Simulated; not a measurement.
All-electron atom: Am V in [Xe] 4f14 5d10 5f5 6s1 6p6 7p1 (not the ground configuration).

All-electron calculation, scalar-relativistic Kohn-Sham, PBE, spin-polarised, spherical densities, point nucleus; open shells are filled with parallel spins first (spin-orbit coupling, left out, can overturn this in heavy ions). Program: a radial shooting solver on a logarithmic mesh with Libxc functionals.

Energy parts (eV):
part                       energy
total                  -826823.95
kinetic                 988214.24
electron-nucleus      -2102989.13
Hartree                 301522.19
exchange-correlation    -13571.25

Orbitals (lengths in bohr, moments of r in powers of bohr):
orbital	occ.	eigenvalue (eV)	<r>
1s up	1	-125714.5	0.01299
1s down	1	-125714.4	0.01299
2s up	1	-23839.31	0.05451
2s down	1	-23839.24	0.05451
2p up	3	-19561.29	0.05132
2p down	3	-19561.22	0.05132
3s up	1	-6120.450	0.1408
3s down	1	-6119.763	0.1408
3p up	3	-4943.132	0.1459
3p down	3	-4942.411	0.1459
3d up	5	-3977.566	0.1329
3d down	5	-3976.993	0.1329
4s up	1	-1627.608	0.3038
4s down	1	-1627.116	0.3038
4p up	3	-1243.816	0.3288
4p down	3	-1243.386	0.3288
4d up	5	-876.8767	0.3405
4d down	5	-876.3999	0.3405
4f up	7	-494.4346	0.3338
4f down	7	-493.7261	0.3337
5s up	1	-407.2361	0.6258
5s down	1	-405.0261	0.6243
5p up	3	-286.8645	0.7061
5p down	3	-283.9853	0.7036
5d up	5	-164.9860	0.8196
5d down	5	-161.3797	0.8159
6s up	1	-100.4688	1.330
6s down	0	-96.3602	1.341
6p up	3	-68.9682	1.589
6p down	3	-65.7521	1.614
5f up	5	-53.2402	1.149
5f down	0	-49.1862	1.161
6d up	0	-38.7572	2.127
6d down	0	-36.7779	2.166
7s up	0	-35.4239	2.820
7s down	0	-33.8495	2.825
7p up	1	-27.1755	3.387
7p down	0	-25.4824	3.369

The highest occupied level is 7p up at -27.175 eV. The configuration is held as typed, so some empty levels lie below it. Summed over all electrons, <r^2> = 55.88 bohr^2, which gives a Langevin (diamagnetic) susceptibility term of -44.3 x 10^-6 cm^3/mol. The density falls to 0.001 e/bohr^3 at r = 4.32 bohr.

Time and hardware: the calculation behind this took 0.39 s (wall time) on one thread (processor not recorded).
